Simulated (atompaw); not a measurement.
**Plane-wave convergence, PAW (atompaw) potential for Es**

- Element: einsteinium
- Generator: atompaw 4.2.0.5
- Type: PAW
- Functional: LDA (PW92)
- Relativity: scalar-relativistic
- Frozen core: [Xe] 4f14 5d10
- Valence charge: 21
- Reference configuration: 5f11 6s2 6p6 6d0 7s1.5 7p0.5
- Partial waves: 6s (bound): rc 2.96 bohr; 7s (bound): rc 3.78 bohr; 6p (bound): rc 3.72 bohr; 7p (bound): rc 3.54 bohr; 6d (bound, empty): rc 3.78 bohr; 6d channel at 0.25 Ry: rc 3.78 bohr; 5f (bound): rc 1.58 bohr; 5f channel at 2.65 Ry: rc 1.58 bohr
- Local potential: ultrasoft scheme with l = 4 at 0 Ry, radius 2.66 bohr
- Core correction: smooth core density matched at 3.40 bohr
- Augmentation charge: besselshape compensation charge, radius 2.90 bohr; PAW radius 3.78 bohr; waves and projectors: custom polynom vanderbiltortho

The pseudo-atom Hamiltonian at the reference potential is diagonalised in spherical Bessel functions j_l(qr) that vanish at 20 bohr, with q² up to the cutoff. All-electron valence levels (Ry): 6s -4.3693, 7s -0.3557, 6p -1.8916, 7p -0.1011, 6d -0.1096, 5f -0.4168.

How do the lowest levels (Ry) of each channel move with the cutoff, and are there ghosts?

```tsv
cutoff (Ry)	s #1	s #2	p #1	p #2	d #1	f #1	Σ f·Δε (mRy)
8	-4.3685	-0.3557	-1.8913	-0.1010	-0.1093	0.0767	5432.1
18	-4.3693	-0.3557	-1.8916	-0.1011	-0.1095	0.0766	5428.1
40	-4.3693	-0.3557	-1.8916	-0.1011	-0.1096	-0.3902	292.3
60	-4.3693	-0.3557	-1.8916	-0.1011	-0.1096	-0.4116	57.4
110	-4.3693	-0.3557	-1.8916	-0.1011	-0.1096	-0.4166	2.8
180	-4.3693	-0.3557	-1.8916	-0.1011	-0.1096	-0.4168	0.2
400	-4.3693	-0.3557	-1.8916	-0.1011	-0.1096	-0.4168	0.0
```

Result: no extra level below or beside the all-electron valence levels (s, p, d, f tested); 10 mRy is reached at 80 Ry and 1 mRy at 140 Ry.

Cost: the atompaw run behind this took 15 s of wall time on one thread (processor not recorded).
